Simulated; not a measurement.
All-electron atom: F3+ in [He] 2s1.75 2p2 3p0.25 (fractional occupations, a model configuration).

All-electron calculation, scalar-relativistic Kohn-Sham, PBE, spin-polarised, spherical densities, finite nucleus; open shells are filled with parallel spins first; Fermi nuclear charge, rms radius 2.8976 fm. Program: a radial shooting solver on a logarithmic mesh with Libxc functionals.

Energy parts (eV):
total: -2582.398
kinetic: 2583.373
electron-nucleus: -5765.870
Hartree: 828.522
exchange-correlation: -228.422

Orbitals (lengths in bohr, moments of r in powers of bohr):
| orbital | occ. | eigenvalue (eV) | <r^4> |
|---|---|---|---|
| 1s up | 1 | -746.7552 | 0.004583 |
| 1s down | 1 | -744.0673 | 0.004515 |
| 2s up | 1 | -96.8265 | 1.365 |
| 2s down | 0.75 | -89.8753 | 1.513 |
| 2p up | 2 | -78.6672 | 1.332 |
| 2p down | 0 | -71.5554 | 1.544 |
| 3p up | 0.25 | -24.2662 | 91.44 |

The highest occupied level is 3p up at -24.266 eV. The configuration is held as typed, so some empty levels lie below it. The electron density at the nucleus is 470.6 e/bohr^3 (large components only). Summed over all electrons, <r^2> = 5.188 bohr^2, which gives a Langevin (diamagnetic) susceptibility term of -4.11 x 10^-6 cm^3/mol. The spin density at the nucleus is 3.946 e/bohr^3 (1s -0.824, 2s 4.770). The density falls to 0.001 e/bohr^3 at r = 2.86 bohr.

The run behind this needed 0.08 s of wall time on one thread (processor not recorded).
